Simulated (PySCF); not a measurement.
Bond energies at PBE/def2-TZVPP beside a composite method

PySCF, lowest determinants of a PBE0 search. The composite is CCSD(T) extrapolated to the basis-set limit from two correlation-consistent sets, with core-valence (CV) and scalar-relativistic (SR) terms as its label shows; it has no spin–orbit coupling and nothing beyond (T).

```csv
species,state (unpaired electrons),De PBE (eV),De composite (eV),composite,dissociates to
BiS,doublet (π ↑),3.70,3.15,CCSD(T)/CBS(DT),Bi + S
GaCl,singlet (closed shell),4.97,4.84,CCSD(T)/CBS(DT)+CV,Ga + Cl
CBr,doublet (π ↑),4.12,3.56,CCSD(T)/CBS(TQ)+CV,C + Br
TeO,triplet (π ↑↑),4.80,4.06,CCSD(T)/CBS(TQ),Te + O
BeN,"quartet (σ ↑, π ↑↑)",2.22,1.57,CCSD(T)/CBS(TQ)+CV+SR,Be + N
ZnBr,doublet (σ ↑),1.89,1.70,CCSD(T)/CBS(DT),Zn + Br
LiSi,"quartet (σ ↑, π ↑↑)",1.81,1.88,CCSD(T)/CBS(TQ)+CV+SR,Li + Si
At2,singlet (closed shell),2.04,1.81,CCSD(T)/CBS(TQ),At + At
```

Question: Does PBE bind more or less than the composite, by how much on average, and where is the difference largest?

Answer: PBE/def2-TZVPP binds more on average, method and basis taken together: the mean signed difference is +0.37 eV and the mean absolute one 0.39 eV; it is largest for TeO (+0.74 eV).

The molecules are drawn from runs that passed checks on state, spin purity and fit, so the hardest cases are missing and the errors look smaller than over all diatomics.

Correlated steps freeze the inner cores (2 to 18 orbitals); shallow outer-core shells are correlated. These are scalar-relativistic numbers at best; spin–orbit coupling would shift them, the dissociation energy most. Where the molecule has an RHF reference, its open-shell atoms are computed with UHF. The CCSD T1 diagnostic is raised in TeO, a sign that a single reference may not be enough there. States were picked by a PBE0 search and need not be the measured ground states.
